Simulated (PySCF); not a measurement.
# NMR parameters of (F)3Hf-O-SiH3

(F)3Hf-O-SiH3, F3H3HfOSi, point group C1.

Cartesian coordinates in Å; atom numbers follow the order of the lines, from 1:
```xyz
9

Hf   -1.0858   -0.7942   -1.1378
F    -2.6127    0.3075   -1.4655
F    -1.6650   -2.4783   -0.4463
F    -0.1199   -1.0739   -2.7620
O     0.0758    0.0735    0.1345
Si    1.1483    0.8115    1.1817
H     2.1856   -0.1759    1.5985
H     0.4091    1.2983    2.3818
H     1.7974    1.9622    0.4896
```

GIAO calculations in PySCF on the PBE0-D3(BJ)/def2-SVP structure: isolated species, scalar relativity only through the core potential, equivalent atoms averaged; basis pcSseg-1 (def2-TZVP on Hf).

**Question.** Give the isotropic shieldings (ppm) with PBE0, wB97X-D.

**Answer.** 
```json
{"atoms": "Si6", "environment": "silicon bonded to O, 3 H", "PBE0": "383.2", "wB97X-D": "384.9"}
{"atoms": "F2/F3/F4", "environment": "fluorine bonded to Hf", "PBE0": "74.0", "wB97X-D": "87.3"}
{"atoms": "O5", "environment": "oxygen bonded to Hf, Si", "PBE0": "139.6", "wB97X-D": "147.6"}
{"atoms": "H7/H8/H9", "environment": "hydrogen on a silicon bonded to O", "PBE0": "26.22", "wB97X-D": "26.44"}
{"atoms": "HOMO–LUMO gap (eV)", "environment": "–", "PBE0": "8.64", "wB97X-D": "12.26"}
```

**Question.** And the chemical shifts, against references computed in the same way?

**Answer.** 
```tsv
atoms	nucleus, reference	PBE0	wB97X-D
Si6	29Si, TMS	-31.2	-32.0
F2/F3/F4	19F, CFCl3	103.2	99.9
O5	17O, H2O	195.0	185.6
H7/H8/H9	1H, TMS	5.04	4.94
```

**Question.** Which part of the shielding of Si6 depends on the functional?

**Answer.** Diamagnetic: PBE0 877, wB97X-D 877 ppm; paramagnetic: PBE0 -494, wB97X-D -492 ppm. The diamagnetic part, set mainly by inner electrons, hardly moves; the paramagnetic part goes with low-lying magnetically allowed excitations and carries the spread.

Hf is described by an effective core potential, so it has no shielding of its own here; spin–orbit effects on the atoms bonded to it, which can be large, are absent, and the values of these neighbours are rough. Unscaled 19F shifts against computed CFCl3 carry errors that often reach 10 to 50 ppm. Experimental scales use liquid or dissolved standards, which lie at an offset from isolated H2O (liquid H2O: subtract about 36 ppm).

Wall-clock times with 9 atoms in the input: wB97X-D/pcSseg-1 Hf:def2-TZVP NMR shielding, 18 s; PBE0/pcSseg-1 Hf:def2-TZVP NMR shielding, 22 s. They ran on one thread of Arm Neoverse V1. The times give a sense of scale, and aren't a controlled comparison. The hosts were shared with other jobs.
